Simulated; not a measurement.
Task: Coulomb parameter of the 3d shell of the scandium ion Sc+ in the model configuration [Ar] 3d1 4s1, as a second difference U = [E(n + 1) + E(n - 1) - 2 E(n)] / (1)^2 with all orbitals relaxed. "Bare": the charge of the atom changes with n. "Screened": the 4s shell takes up the change at fixed total charge, which measures U(3d,3d) + U(4s,4s) - 2 U(3d,4s). Method: scalar-relativistic Kohn-Sham, PBE, spin-unpolarised, spherical densities, finite nucleus; Fermi nuclear charge, rms radius 3.5459 fm; computed with a radial shooting solver on a logarithmic mesh with Libxc functionals. Estimate both.

Result: U(bare) = 10.867 eV, U(screened by 4s) = 2.166 eV, against the Slater integral F0(3d,3d) = 14.957 eV with frozen orbitals.

Cost: 5 timed runs behind this took 0.05 to 0.07 s of wall time each (median 0.06 s), on one thread (processor not recorded).
